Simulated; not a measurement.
Consider the substitution at a C–S bond: `C=CS[Si](Cl)(Cl)Cl` + `OBS` → `C=CSBO` + `S[Si](Cl)(Cl)Cl`.

Gas-phase electronic energies from the program, PBE0-D4/def2-TZVP geometries. CBS: MP2 limit from def2 TZ/QZ plus the TZ coupled-cluster correction, frozen cores. DFT in def2-TZVPP. One conformer a species, not always the lowest.

`C=CS[Si](Cl)(Cl)Cl`:

```xyz
10

C    -0.087    0.016   -1.696
C    -0.068   -1.127   -1.025
S    -0.052   -1.434    0.707
Si    0.081    0.458    1.627
Cl    0.151    0.039    3.610
Cl   -1.522    1.651    1.250
Cl    1.750    1.486    1.091
H    -0.093   -0.008   -2.779
H    -0.097    0.991   -1.227
H    -0.062   -2.074   -1.556
```

`OBS`:

Cartesian coordinates in Å:
```
O 1.097 0.705 -0.728
B 0.116 0.359 0.133
S -0.767 -1.217 -0.025
H 1.286 0.061 -1.417
H -0.158 1.123 1.007
H -1.574 -1.032 1.029
```

`C=CSBO`:

```xyz
10

C     0.789   -1.363   -0.507
C     1.235   -0.644    0.514
S     0.591    0.821    1.241
B    -0.902    1.339    0.389
O    -1.452    0.690   -0.665
H     1.339   -2.248   -0.806
H    -0.103   -1.107   -1.060
H     2.138   -0.945    1.037
H    -1.387    2.337    0.843
H    -2.248    1.119   -0.985
```

`S[Si](Cl)(Cl)Cl`:

Z-matrix (Å, degrees):
```
Si
Cl 1 2.027
Cl 1 2.033 2 109.6
S 1 2.105 2 106.1 3 121.4
Cl 1 2.033 2 109.6 3 -117.3
H 4 1.346 1 93.0 2 180.0
```

```tsv
level	ΔE (eV)
PBE-D4	0.03
r2SCAN	0.01
```

(1) What does CCSD(T)/CBS give? (Estimate.)

Largest T1 diagnostic among the species: 0.014.

Answers

(1) The calculation gave: +0.01 eV. The listed levels differ from it by 0.02, 0.00 eV.

In def2-TZVPP, CCSD(T) changes the Hartree–Fock value by +0.07 eV (the triples alone add +0.02 eV) and MP2 changes it by +0.09 eV. The D4 term adds +0.07 eV with B3LYP and +0.04 eV with PBE0; it sums over pairs of atoms, weighted by their polarisabilities, and B3LYP, whose exchange is more repulsive, gets the larger term.

B3LYP here is the variant with VWN-RPA as its local correlation; programs differ in this.

CCSD(T)/CBS has its own doubt, a few kJ/mol and more with outer-core shells, so smaller differences from it don't rank the levels.

Wall-clock times of runs on species here (6 to 10 atoms): PBE-D4/def2-TZVPP single point (4 runs), 0.85 to 6.5 s each on 2 to 4 threads, plus one NVIDIA H100 GPU for one of the runs; PBE0-D4/def2-TZVPP single point (4 runs), 0.85 to 6 s each on 2 to 4 threads, plus one NVIDIA H100 GPU for one of the runs; CCSD(T)/def2-TZVPP single point (4 runs), 6 s to 1.9 min each on 2 to 4 threads, plus one NVIDIA H100 GPU for one of the runs; PBE0-D4/def2-TZVP vibrational analysis (2 runs), 20 to 98 s each on 2 to 4 threads. They ran on AMD EPYC 7R13 or Arm Neoverse V1 (where recorded). Some hosts and some GPUs were shared, so the times are rough. The program was a development build.
